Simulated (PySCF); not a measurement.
**Telling isomers of C5H8N2 apart by NMR**

[PySCF 2.14: shieldings: GIAO PBE0/pcSseg-1; GFN2-xTB geometry; fast rotation and ring inversion assumed for equivalent nuclei; single conformer; relativity neglected; gas phase]

Chemical shifts δ = σref − σ; 1H (σ = 31.72 ppm) and 13C (σ = 186.93 ppm) against TMS, all at this level. Where no couplings were computed, multiplicities follow the n + 1 count of equivalent neighbours, and m marks all less simple cases (inequivalent or close neighbours, rings, F or P nearby). Shifts are as computed. Against solution values, carbons near 30 ppm lie about +3 ppm off and those near 130 ppm about +5 ppm. Of 1211 compounds with measured shifts, 218 miss one by over three times the rms of a fit or turn the order of signals round; such compounds aren't used in these exercises. OH and NH positions are gas-phase values without hydrogen bonding to other molecules.

(1) Tabulate the signals of `C=CC(C=C)=NN`, `CCn1cccn1` and their relative energies.

(2) What is the quickest way to tell C=CC(C=C)=NN from CCn1cccn1?

Results:

(1) 
```json
{"SMILES": "C=CC(C=C)=NN", "carbon types": "1×C 2×CH 2×CH2", "δC": "148.4, 144.0, 133.5, 129.1, 117.7", "δH": "6.66 (m, 1H), 6.41 (m, 1H), 6.15 (m, 1H), 5.90 (br s, 2H), 5.63 (m, 1H), 5.44 (m, 1H), 5.34 (m, 1H)", "E rel. (kcal/mol)": "45.0"}
{"SMILES": "CCn1cccn1", "carbon types": "3×CH 1×CH2 1×CH3", "δC": "142.4, 130.8, 111.8, 49.9, 20.8", "δH": "7.57 (m, 1H), 7.36 (m, 1H), 6.42 (m, 1H), 4.24 (q, 2H), 1.38 (t, 3H)", "E rel. (kcal/mol)": "0.0"}
```

Energies are electronic energies at PBE0/pcSseg-1 on these geometries, without zero-point or thermal terms, each for the one conformer computed, which needn't be the lowest.

(2) Both give the same number of carbon signals, but DEPT or the intensities differ. The first has a C=N carbon (C) at 144.0 ppm, the second an sp3 CH2 bonded to N at 49.9 ppm. Their most deshielded carbons lie at 148.4 and 142.4 ppm. In the proton spectra the most deshielded non-exchanging signals are 6.66 (m, 1H) and 7.57 (m, 1H).

Of two timed runs behind this (PBE0/pcSseg-1 NMR shielding; inputs of 15 atoms), the shorter needed 18 s of wall time and the longer 20 s, on one thread of Intel Xeon Platinum 8488C (where recorded). Some hosts were shared, so the times are rough.
